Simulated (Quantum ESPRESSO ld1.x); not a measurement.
Problem. Species: the radium ion Ra+. Configuration: [Hg] 6p4 7s1 6d2 (not the ground configuration). Method: Dirac Kohn-Sham, exchange-only PBE, spin-unpolarised, spherical densities, point nucleus; open shells are shared between the two j in proportion to 2j + 1; computed with ld1.x of Quantum ESPRESSO 7.5. Some entries of the table are withheld. Estimate them.

orbital,occ.,eigenvalue (Ry),<r^2> (bohr^2),<1/r> (bohr^-1)
1s1/2,2,-7646.51,0.0002958,113.8
2s1/2,2,-1404.39,0.004392,28.49
2p1/2,2,-1351.95,(1),28.40
2p3/2,4,-1125.80,(2),21.65
3s1/2,2,-348.856,0.02841,10.40
3p1/2,2,-325.126,(3),10.30
3p3/2,4,-273.647,(4),8.523
3d3/2,4,(5),0.02405,8.426
3d5/2,6,(6),0.02571,8.052
4s1/2,2,-86.1411,0.1334,4.445
4p1/2,2,-75.6165,0.1340,4.332
4p3/2,4,-62.5098,0.1629,3.719
4d3/2,4,-45.6076,0.1647,3.533
4d5/2,6,-43.1744,0.1742,3.402
4f5/2,6,(7),0.1749,3.112
4f7/2,8,(8),0.1799,3.062
5s1/2,2,-18.5151,0.5994,1.929
5p1/2,2,-14.6057,(9),1.814
5p3/2,4,-11.7274,(10),1.590
5d3/2,4,-6.06566,1.086,(11)
5d5/2,6,-5.65571,1.155,(12)
6s1/2,2,-3.23689,3.039,0.7997
6p1/2,1.33333,-2.16870,3.893,0.7012
6p3/2,2.66667,-1.71599,4.916,0.6143
7s1/2,1,-0.61517,18.69,0.3096
6d3/2,0.8,-0.55619,11.62,0.4021
6d5/2,1.2,-0.52360,12.60,0.3855

Solution. 
(1) 2p1/2 <r^2> (bohr^2): 0.003055
(2) 2p3/2 <r^2> (bohr^2): 0.004227
(3) 3p1/2 <r^2> (bohr^2): 0.02565
(4) 3p3/2 <r^2> (bohr^2): 0.03185
(5) 3d3/2 eigenvalue (Ry): -235.588
(6) 3d5/2 eigenvalue (Ry): -224.918
(7) 4f5/2 eigenvalue (Ry): -21.0490
(8) 4f7/2 eigenvalue (Ry): -20.4440
(9) 5p1/2 <r^2> (bohr^2): 0.6625
(10) 5p3/2 <r^2> (bohr^2): 0.8095
(11) 5d3/2 <1/r> (bohr^-1): 1.355
(12) 5d5/2 <1/r> (bohr^-1): 1.307

Cost: the calculation behind this took 0.8 s of wall time on one thread (processor not recorded).
